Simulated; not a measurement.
Isoelectronic series with 63 electrons, each ion in its NIST ground configuration. Calculated with a radial shooting solver on a logarithmic mesh with Libxc functionals: scalar-relativistic Kohn-Sham, BLYP, spin-unpolarised, spherical densities, point nucleus. Total energies (hartree) and orbital eigenvalues (eV):

ion             configuration  E (hartree)         4f         5p
Eu               [Xe] 4f7 6s2  -10844.8699    -2.4890   -23.5258
Er5+   [Kr] 4d10 4f10 5s2 5p5  -13081.0254   -73.1419   -86.8085
Ta10+  [Kr] 4d10 4f13 5s2 5p2  -15574.9961  -193.6092  -189.5659
Pt15+  [Kr] 4d10 4f14 5s2 5p1  -18338.9252  -369.7182  -326.7882
Bi20+  [Kr] 4d10 4f14 5s2 5p1  -21381.9221  -602.0683  -498.9388
Ra25+  [Kr] 4d10 4f14 5s2 5p1  -24719.8019  -880.0419  -702.4856
Np30+  [Kr] 4d10 4f14 5s2 5p1  -28372.4523  -1202.377  -937.4195
Cf35+  [Kr] 4d10 4f14 5s2 5p1  -32365.2164  -1568.360  -1204.022
Lr40+  [Kr] 4d10 4f14 5s2 5p1  -36731.1499  -1977.543  -1502.751

4f drops below 5p between Er5+ and Ta10+.

Time and hardware: 9 timed runs behind this took 0.13 to 0.16 s of wall time each (median 0.15 s), on one thread (processor not recorded).
